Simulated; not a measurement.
Intended: C6H14B, charge +1, singlet, at the geometry of the source list (a state made from the parent by changing its charge), HF/STO-3G.

Input for the program:
Input:
```yaml
crystal:
  periodic: [true, true, true]
  atoms:
    - {symbol: C, position_ang: [-1.15650000, 1.72740000, 0.33810000]}
    - {symbol: C, position_ang: [-1.16410000, 1.34330000, -0.96890000]}
    - {symbol: B, position_ang: [0.07770000, 0.20820000, -0.11650000]}
    - {symbol: C, position_ang: [-0.43050000, -1.16540000, 0.36340000]}
    - {symbol: C, position_ang: [-1.90980000, -1.55100000, 0.26410000]}
    - {symbol: C, position_ang: [1.54000000, 0.64170000, -0.36040000]}
    - {symbol: C, position_ang: [2.63050000, -0.28080000, 0.20100000]}
    - {symbol: H, position_ang: [-0.56190000, 2.56210000, 0.68120000]}
    - {symbol: H, position_ang: [-1.83810000, 1.30390000, 1.06240000]}
    - {symbol: H, position_ang: [-0.62500000, 1.91100000, -1.71430000]}
    - {symbol: H, position_ang: [-1.90660000, 0.65070000, -1.34340000]}
    - {symbol: H, position_ang: [0.16300000, -1.96140000, -0.10250000]}
    - {symbol: H, position_ang: [-0.13240000, -1.24440000, 1.42240000]}
    - {symbol: H, position_ang: [-2.21090000, -1.64960000, -0.77680000]}
    - {symbol: H, position_ang: [-2.07500000, -2.51360000, 0.74140000]}
    - {symbol: H, position_ang: [-2.56120000, -0.82790000, 0.74810000]}
    - {symbol: H, position_ang: [1.70730000, 0.70570000, -1.44610000]}
    - {symbol: H, position_ang: [1.73500000, 1.66410000, -0.01920000]}
    - {symbol: H, position_ang: [3.61380000, 0.11140000, -0.03870000]}
    - {symbol: H, position_ang: [2.54880000, -0.35590000, 1.27990000]}
    - {symbol: H, position_ang: [2.55560000, -1.27930000, -0.21540000]}
basis:
  gaussian:
    orbitals: STO-3G
hamiltonian:
  xc: hf
total_charge: 1
```

It wrote (shortened):

```
Error: YAML parse error: error: line 2 column 3: crystal: missing field `lattice` (a structure is typed as `lattice` and `atoms`, a molecule's as `atoms` in Å alone, or read from a run's directory, `checkpoint`)
 --> <input>:2:3
  |
1 | crystal:
2 |   periodic: [true, true, true]
  |   ^ crystal: missing field `lattice` (a structure is typed as `lattice` and `atoms`, a molecule's as `atoms` in Å alone, or read from a run's directory, `checkpoint`)
3 |   atoms:
4 |     - {symbol: C, position_ang: [-1.15650000, 1.72740000, 0.3381000…
  |
```

Problem. Diagnose this run.

Solution. periodic was left true beside a Gaussian basis. The program stops before any SCF cycle: `Error: YAML parse error: error: line 2 column 3: crystal: missing field 'lattice' (a structure is typed as 'lattice' and 'atoms', a molecule's as 'atoms' in Å alone, or read from a run's directory, 'checkpoint')`. Mend: periodic: [false, false, false].
```diff
 crystal:
-  periodic: [true, true, true]
+  periodic: [false, false, false]
   atoms:
```
The mended run converges to -256.72208 Eh.
